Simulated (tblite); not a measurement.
Species: C6H13NSi.
Geometry (GFN2-xTB, Å), atoms numbered from 1 in this order:
```xyz
21
C6H13NSi angstrom
C      3.776    0.338    0.161
Si     2.151   -0.417    0.784
C      0.697    0.437   -0.103
C     -0.661   -0.104    0.331
C     -1.809    0.578   -0.412
C     -3.178    0.047    0.033
C     -3.327   -1.348   -0.291
N     -3.440   -2.453   -0.559
H      3.851    1.393    0.410
H      3.867    0.248   -0.918
H      4.631   -0.164    0.604
H      2.114   -1.855    0.494
H      2.025   -0.211    2.235
H      0.798    0.308   -1.183
H      0.723    1.513    0.080
H     -0.784    0.047    1.406
H     -0.703   -1.180    0.145
H     -1.775    1.655   -0.227
H     -1.692    0.419   -1.487
H     -3.980    0.601   -0.464
H     -3.294    0.164    1.115
```

All values are computed: GFN2-xTB (tblite) harmonic vibrations without scaling, gas phase. This tight-binding method is rough: wavenumbers can miss measured ones by several per cent, in bad cases by 10 to 20. Modes of hydrogen on silicon can be 10 to 20 % off. One conformer, not necessarily the lowest.

Harmonic wavenumbers (cm⁻¹): 32.6, 49.1, 85.6, 98.7, 111.5, 125.5, 182.8, 212.4, 294.9, 371.6, 386.8, 446.3, 562.0, 567.3, 677.8, 732.4, 744.6, 768.4, 786.5, 801.4, 827.6, 847.8, 872.8, 919.2, 1008.2, 1039.4, 1077.0, 1095.9, 1112.7, 1163.5, 1236.8, 1254.1, 1292.1, 1307.8, 1319.4, 1368.7, 1374.8, 1426.9, 1483.8, 1487.3, 1490.3, 1493.3, 1500.2, 2205.3, 2227.6, 2414.2, 2950.8, 2954.3, 2959.7, 2963.6, 2972.4, 2974.6, 2981.1, 2987.0, 3038.4, 3040.0, 3051.6.

A = 4300, B = 550.0, C = 512.5 MHz; mass 127.082 u (most abundant isotopes); point group C1, symmetry number 1.

Problem. Zero-point energy?

Solution. Half the sum of the wavenumbers: 37879 cm⁻¹ = 453.14 kJ/mol.

Problem. Entropy at 298.15 K, 1 bar (ideal gas, RRHO, classical rotation)?

Solution. Translation 169.28, rotation 125.36, vibration 152.89: S = 447.5 J/(mol K).

Problem. And Cp and H(298.15 K) − H(0)?

Solution. Cp = 173.98 J/(mol K), of which vibrations give 140.73 (their classical limit is 57 R = 473.9); H(298.15 K) − H(0) = 32.34 kJ/mol without the zero-point energy, 22.42 from vibrations.

Problem. How do the functions run with temperature in this model?

Solution. 
| T (K) | S (J/(mol K)) | Cp (J/(mol K)) | H − H(0) (kJ/mol) | G − H(0) (kJ/mol) | ln q(vib) |
| --- | --- | --- | --- | --- | --- |
| 100 | 312.4 | 91.1 | 6.38 | -24.86 | 2.84 |
| 200 | 387.5 | 130.4 | 17.43 | -60.07 | 6.28 |
| 300 | 448.6 | 174.8 | 32.66 | -101.93 | 9.40 |
| 500 | 558.0 | 256.7 | 76.18 | -202.81 | 15.28 |
| 800 | 698.1 | 339.2 | 166.58 | -391.90 | 23.53 |
| 1000 | 778.0 | 376.0 | 238.29 | -539.67 | 28.63 |

q(vib) and H(0) count from the zero-point level.

Problem. Which modes carry the vibrational entropy at 298.15 K?

Solution. 32.6 cm⁻¹: 23.70; 49.1 cm⁻¹: 20.31; 85.6 cm⁻¹: 15.72; 98.7 cm⁻¹: 14.56; 111.5 cm⁻¹: 13.57; 125.5 cm⁻¹: 12.61 J/(mol K); the other 51 give 52.43 together.

Problem. What must be added to the electronic energy to get the Gibbs energy at 298.15 K and 1 bar?

Solution. ZPE + [H(298.15 K) − H(0)] − T·S = 453.14 + 32.34 − 133.43 = 352.05 kJ/mol.

Problem. Blend soft modes into free rotors: weight 1/[1 + (100 cm⁻¹/ν̃)⁴] for the oscillator and the rest for a rotor with moment μB/(μ + B), μ = h/(8π²ν), B = 10⁻⁴⁴ kg m². What vibrational entropy results?

Solution. 136.19 J/(mol K) in place of 152.89, which changes −T·S at 298.15 K by +4.98 kJ/mol.

Hindered rotation and anharmonicity are outside this model. Other conformers, if any are populated, would add a mixing term that is left out. The structure is chiral; the term R ln 2 for an equal mix with its mirror image is left out.

The GFN2-xTB harmonic vibrations run behind this (21 atoms in its input) took 0.76 s of wall time on one thread of Arm Neoverse V2. The host was shared with other jobs.
